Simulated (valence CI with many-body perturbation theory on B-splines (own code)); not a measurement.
## E1 line list for Rg VII

Method: configuration interaction combined with many-body perturbation theory (CI+MBPT): five valence electrons over a frozen Dirac-Fock core [Rn] 5f14, a basis of 7 s, 7 p, 8 d, 6 f, 4 g, 1 h functions for each j, with the one-electron correlation potential Σ1 (screened to all orders), the two-electron term Σ2, the three-electron term Σ3, Breit, model QED; selected single and double excitations, second order for the rest, scaled by the run's own slope (own B-spline code, finite nucleus).

No measured spectrum was set against this ion. As an estimate, terms of the open shell hold to 2 to 4 % of their energy, and close levels can change places; different configurations can be misplaced against each other by 1,000 to 8,000 cm⁻¹. Among the levels kept, up to 1600 cm⁻¹ of a level comes from second order outside the variational space, and about a tenth of that is noise between levels of different J, which matters for small intervals. The start configuration was taken from a lighter ion of the sequence.

Lines 301 to 350 of 556 in falling wavelength, among levels below 261290 cm⁻¹, chosen from the strongest by gf and those to the six lowest levels. Wavelengths and rates use the calculated energies, so an error of 2000 cm⁻¹ moves a line at 575.0 Å by 1.2 % and its rate by three times that or more. Electric multipoles are in the length gauge, E1 and E2 with the static RPA response of the core. Weak lines are less certain than strong ones. Lines between different terms over intervals too small for the method are left out, as are lines whose strength nearly cancels. Where a level lies close to another of its J and parity, the split of strength between their lines is uncertain. The highest levels of a list are the least certain.

Levels are named by their leading jj configuration (3d3/2^4 stands for four electrons in 3d with j = 3/2), which in mixed levels can hold well under half, so a name can repeat and another be missing. Letters in brackets count levels of one name in rising energy.

```tsv
λ vac (Å)	Upper	Lower	A (s⁻¹)	S (a.u.)
575.0	(6d3/2^2 6d5/2^2 7p1/2) J=9/2 [c]	(6d3/2^3 6d5/2^2) J=11/2	7.69e+08	7.22e-01
574.9	(6d3/2^2 6d5/2 7s 7p1/2) J=5/2 [a]	(6d3/2^2 6d5/2^3) J=5/2 [b]	4.13e+08	2.32e-01
574.7	(6d3/2 6d5/2^3 7p1/2) J=5/2 [c]	(6d3/2^2 6d5/2^3) J=5/2 [c]	3.53e+08	1.98e-01
574.4	(6d3/2^2 6d5/2 7s 7p1/2) J=9/2 [b]	(6d3/2^2 6d5/2^3) J=9/2 [c]	1.33e+09	1.24e+00
574.3	(6d3/2 6d5/2^3 7p1/2) J=7/2 [c]	(6d3/2^2 6d5/2^3) J=7/2 [b]	9.83e+08	7.35e-01
573.1	(6d3/2 6d5/2^3 7p1/2) J=9/2 [a]	(6d3/2^2 6d5/2^3) J=7/2 [a]	1.02e+09	9.45e-01
572.9	(6d3/2^2 6d5/2^2 7p1/2) J=5/2 [d]	(6d3/2^3 6d5/2^2) J=5/2 [b]	4.55e+08	2.53e-01
572.7	(6d3/2^2 6d5/2 7s 7p1/2) J=3/2 [c]	(6d3/2^3 6d5/2 7s) J=1/2	1.11e+09	4.12e-01
571.8	(6d3/2^3 6d5/2 7p3/2) J=7/2 [a]	(6d3/2^2 6d5/2^3) J=5/2 [c]	9.87e+08	7.29e-01
571.8	(6d3/2^3 7s 7p1/2) J=3/2 [b]	(6d3/2^3 6d5/2^2) J=3/2 [b]	5.72e+08	2.11e-01
571.5	(6d3/2 6d5/2^3 7p1/2) J=7/2 [d]	(6d3/2^3 6d5/2 7s) J=5/2 [a]	2.74e+08	2.02e-01
571.1	(6d3/2 6d5/2^3 7p1/2) J=11/2 [a]	(6d3/2^2 6d5/2^3) J=11/2	1.16e+09	1.28e+00
571.0	(6d3/2 6d5/2^3 7p1/2) J=11/2 [a]	(6d3/2^2 6d5/2^3) J=9/2 [a]	9.47e+08	1.04e+00
571.0	(6d3/2^2 6d5/2^2 7p1/2) J=7/2 [d]	(6d3/2^3 6d5/2^2) J=5/2 [b]	9.34e+08	6.87e-01
570.6	(6d3/2^2 6d5/2^2 7p1/2) J=7/2 [d]	(6d3/2^3 6d5/2^2) J=9/2	3.28e+08	2.41e-01
570.5	(6d3/2 6d5/2^3 7p1/2) J=5/2 [c]	(6d3/2^2 6d5/2^3) J=7/2 [b]	7.26e+08	3.99e-01
569.1	(6d3/2^2 6d5/2^2 7p1/2) J=7/2 [c]	(6d3/2^3 6d5/2^2) J=7/2 [a]	1.72e+08	1.25e-01
569.1	(6d3/2^3 6d5/2 7p3/2) J=11/2	(6d3/2^2 6d5/2^3) J=9/2 [b]	3.36e+08	3.66e-01
568.8	(6d3/2^2 6d5/2 7s 7p1/2) J=7/2 [b]	(6d3/2^3 6d5/2 7s) J=9/2	2.29e+09	1.66e+00
568.6	(6d3/2^2 6d5/2 7s 7p1/2) J=7/2 [b]	(6d3/2^3 6d5/2 7s) J=7/2 [a]	6.07e+08	4.41e-01
568.0	(6d3/2^3 6d5/2 7p3/2) J=7/2 [c]	(6d3/2^2 6d5/2^3) J=7/2 [c]	1.16e+09	8.36e-01
567.9	(6d3/2 6d5/2^3 7p1/2) J=11/2 [b]	(6d3/2^2 6d5/2^3) J=13/2	2.03e+09	2.21e+00
567.8	(6d3/2^2 6d5/2^2 7p1/2) J=11/2 [b]	(6d3/2^3 6d5/2^2) J=11/2	4.03e+09	4.37e+00
567.2	(6d3/2^2 6d5/2 7s 7p1/2) J=5/2 [a]	(6d3/2^2 6d5/2^3) J=3/2 [a]	1.08e+09	5.83e-01
567.1	(6d3/2 6d5/2^3 7p1/2) J=9/2 [c]	(6d3/2^2 6d5/2^3) J=7/2 [c]	1.06e+09	9.50e-01
567.0	(6d3/2^2 6d5/2 7s 7p1/2) J=11/2	(6d3/2^3 6d5/2 7s) J=9/2	1.58e+09	1.70e+00
566.8	(6d3/2^3 7s 7p1/2) J=3/2 [b]	(6d3/2^4 7s) J=1/2	2.40e+09	8.63e-01
566.8	(6d3/2 6d5/2^3 7p1/2) J=3/2 [d]	(6d3/2^3 6d5/2 7s) J=1/2	1.16e+09	4.16e-01
566.5	(6d3/2^3 6d5/2 7p1/2) J=7/2 [b]	(6d3/2^4 6d5/2) J=5/2	3.34e+09	2.39e+00
564.8	(6d3/2 6d5/2^3 7p1/2) J=7/2 [b]	(6d3/2^2 6d5/2^3) J=7/2 [a]	9.05e+08	6.44e-01
564.7	(6d3/2^2 6d5/2^2 7p1/2) J=9/2 [c]	(6d3/2^3 6d5/2^2) J=7/2 [a]	1.10e+09	9.82e-01
563.7	(6d3/2^2 6d5/2 7s 7p1/2) J=3/2 [a]	(6d3/2^2 6d5/2^3) J=5/2 [b]	5.28e+08	1.87e-01
563.2	(6d3/2 6d5/2^3 7p1/2) J=5/2 [a]	(6d3/2^2 6d5/2^3) J=5/2 [a]	1.51e+09	7.97e-01
563.1	(6d3/2^2 6d5/2^2 7p1/2) J=3/2 [b]	(6d3/2^3 6d5/2^2) J=5/2 [a]	2.51e+08	8.84e-02
562.9	(6d3/2 6d5/2^3 7p1/2) J=5/2 [d]	(6d3/2^2 6d5/2^3) J=7/2 [c]	7.02e+08	3.71e-01
562.2	(6d3/2^2 6d5/2^2 7p1/2) J=5/2 [e]	(6d3/2^3 6d5/2^2) J=5/2 [b]	9.83e+08	5.17e-01
561.6	(6d3/2^2 6d5/2^2 7p1/2) J=7/2 [e]	(6d3/2^3 6d5/2^2) J=7/2 [b]	1.15e+09	8.05e-01
561.4	(6d3/2^3 6d5/2 7p1/2) J=5/2 [b]	(6d3/2^4 6d5/2) J=5/2	4.25e+09	2.23e+00
561.1	(6d3/2 6d5/2^3 7p1/2) J=9/2 [b]	(6d3/2^2 6d5/2^3) J=11/2	8.29e+08	7.23e-01
561.0	(6d3/2 6d5/2^3 7p1/2) J=3/2 [b]	(6d3/2^3 6d5/2 7s) J=3/2 [a]	6.89e+08	2.40e-01
561.0	(6d3/2 6d5/2^3 7p1/2) J=9/2 [b]	(6d3/2^2 6d5/2^3) J=9/2 [a]	1.76e+09	1.53e+00
560.8	(6d3/2 6d5/2^3 7p1/2) J=7/2 [a]	(6d3/2^2 6d5/2^3) J=5/2 [a]	1.05e+09	7.32e-01
559.7	(6d3/2 6d5/2^3 7p1/2) J=13/2	(6d3/2^2 6d5/2^3) J=11/2	5.78e+08	7.00e-01
559.5	(6d3/2^2 6d5/2^2 7p1/2) J=7/2 [b]	(6d3/2^3 6d5/2^2) J=5/2 [a]	1.74e+09	1.20e+00
558.2	(6d3/2 6d5/2^3 7p1/2) J=5/2 [b]	(6d3/2^2 6d5/2^3) J=3/2 [a]	1.48e+09	7.62e-01
557.8	(6d3/2^4 7p3/2) J=3/2	(6d3/2^3 6d5/2^2) J=1/2	3.00e+09	1.03e+00
557.5	(6d3/2^3 7s 7p1/2) J=3/2 [a]	(6d3/2^3 6d5/2^2) J=3/2 [a]	3.85e+08	1.32e-01
557.1	(6d3/2^2 6d5/2^2 7p1/2) J=9/2 [d]	(6d3/2^3 6d5/2^2) J=7/2 [b]	2.34e+08	1.99e-01
556.4	(6d3/2^3 6d5/2 7p3/2) J=5/2 [d]	(6d3/2^3 6d5/2 7s) J=5/2 [a]	5.40e+08	2.76e-01
556.2	(6d3/2^2 6d5/2 7s 7p1/2) J=3/2 [a]	(6d3/2^2 6d5/2^3) J=3/2 [a]	1.84e+09	6.26e-01
```

Run time: the run behind this took 16 min on one thread of Intel Xeon at 2.3 GHz. The host was shared with other jobs, which can slow a run.
